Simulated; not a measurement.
Reactions of `NB(Cl)Br`.

Isolated molecules relaxed with PBE0-D4/def2-TZVP; ΔE leaves out vibrations. CCSD(T)/CBS adds triple-zeta CCSD(T) − MP2 to the extrapolated MP2 energy (def2 sets, frozen cores). This one scheme is used for every species. Functionals use def2-TZVPP. B3LYP here is the variant with VWN-RPA as its local correlation; programs differ in this. def2 core potentials past Kr. For Br, Ga, Hf, Sb, Zr outer-core shells are correlated without core-valence functions, which leaves a few kJ/mol of doubt a bond. Scalar relativity is left out up to krypton. One conformer a species, not always the lowest.

```tsv
reaction	B3LYP-D4 (kcal/mol)	PBE0-D4 (kcal/mol)	r2SCAN-D4 (kcal/mol)	ωB97M-V (kcal/mol)
`NB(Cl)Br` + `[NH2][Hf]([F])([Cl])[Br]` → `ClB(Br)Br` + `[NH2][Hf]([NH2])([F])[Cl]`	38.5	38.7	38.8	39.1
`NB(Cl)Br` + HCl → `NB(Cl)Cl` + HBr	-2.5	-2.1	-2.5	-2.4
`NB(Cl)Br` + `[F][Zr]([F])([F])[Br]` → `NB(Br)Br` + `[F][Zr]([F])([F])[Cl]`	2.0	2.2	2.3	2.1
`NB(Cl)Br` + H–F → `NB(F)Cl` + HBr	-15.8	-13.6	-15.5	-15.4
`NB(Cl)Br` + `C=N[SiH](O)F` → `FB(Cl)Br` + `C=N[SiH](N)O`	20.3	20.1	20.0	20.1
`NB(Cl)Br` + `CC[SiH](Cl)Cl` → `CB(Cl)Br` + `NC[SiH](Cl)Cl`	37.3	36.9	37.1	37.7
`NB(Cl)Br` + `O[CH2][Ga]([F])[Cl]` → `NB(Cl)CO` + `[F][Ga]([Cl])[Br]`	-15.4	-15.6	-15.5	-16.2
`NB(Cl)Br` + `O=C=[N][GaH][Cl]` → `NBBr` + `O=C=[N][Ga]([Cl])[Cl]`	-6.6	-6.1	-6.1	-6.1
`NB(Cl)Br` + `[SiH3]OBCl` → `NB(Br)O[SiH3]` + `ClBCl`	2.6	2.6	2.5	2.7
`NB(Cl)Br` + `[F][Sb]([SiH3])[SiH3]` → `NB(F)Br` + `[SiH3][Sb]([SiH3])[Cl]`	-23.0	-23.1	-22.3	-22.9
```

(1) Give the CCSD(T)/CBS values in the same order. (Best estimate.)

Largest T1 diagnostic: 0.017, for `[F][Zr]([F])([F])[Cl]`.

Answers

(1) Computed: 37.8, -1.4, 1.8, -12.8, 20.9, 37.7, -15.4, -7.0, 2.7, -22.9 kcal/mol.

Wall times of runs on species here (2 to 11 atoms): PBE0-D4/def2-TZVPP single point (30 runs), 0.15 to 13 s each; PBE0-D4/def2-TZVP vibrational analysis (26 runs), 1.2 s to 6 min each. They ran on 2 to 4 threads of various AMD EPYC, Arm Neoverse and Intel Xeon processors (where recorded). Some hosts were shared with other jobs. The program was a development build.
